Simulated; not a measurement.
All-electron atom: the seaborgium ion Sg3+ in [Rn] 5f14 6d1 7p2 (not the ground configuration). Calculated with a radial shooting solver on a logarithmic mesh with Libxc functionals: scalar-relativistic Kohn-Sham, PBE, spin-unpolarised, spherical densities, finite nucleus; Fermi nuclear charge, rms radius 5.97 fm (estimated from 0.836 A^(1/3) + 0.57 fm).

Unscreened Slater integrals over Kohn-Sham orbitals (cm^-1).

\begin{tabular}{lr}
integral & value \\ \hline
F0(7p,7p) & 62762 \\
F2(7p,7p) & 35087 \\
F0(7p,6d) & 73643 \\
F2(7p,6d) & 29553 \\
G1(7p,6d) & 14867 \\
G3(7p,6d) & 12169 \\
F0(7p,5f) & 80770 \\
F2(7p,5f) & 14275 \\
G2(7p,5f) & 3660.4 \\
G4(7p,5f) & 3327.4 \\
F0(7p,6p) & 77471 \\
F2(7p,6p) & 21866 \\
G0(7p,6p) & 3860.0 \\
G2(7p,6p) & 5508.2 \\
F0(6d,6d) & 105220 \\
F2(6d,6d) & 56816 \\
F4(6d,6d) & 38257 \\
F0(6d,5f) & 130050 \\
F2(6d,5f) & 40411 \\
F4(6d,5f) & 20620 \\
G1(6d,5f) & 16518 \\
G3(6d,5f) & 14010 \\
G5(6d,5f) & 11054 \\
F0(6d,6p) & 120140 \\
F2(6d,6p) & 59344 \\
G1(6d,6p) & 66239 \\
G3(6d,6p) & 41871 \\
F0(5f,5f) & 232220 \\
F2(5f,5f) & 117170 \\
F4(5f,5f) & 77432 \\
F6(5f,5f) & 57243 \\
F0(5f,6p) & 171120 \\
F2(5f,6p) & 71324 \\
G2(5f,6p) & 39018 \\
G4(5f,6p) & 30126 \\
F0(6p,6p) & 147530 \\
F2(6p,6p) & 81187 \\
\end{tabular}

Derived for the open shells (J is the average intra-shell exchange parameter used in DFT+U). 6d: Racah B = F2/49 - 5 F4/441 = 725.8 cm^-1, C = 35 F4/441 = 3036 cm^-1, C/B = 4.18, F4/F2 = 0.673, J = (F2 + F4)/14 = 6791 cm^-1. 7p: J = F2/5 = 7017 cm^-1.

Cost: the run behind this took 0.14 s of wall time on one thread (processor not recorded).
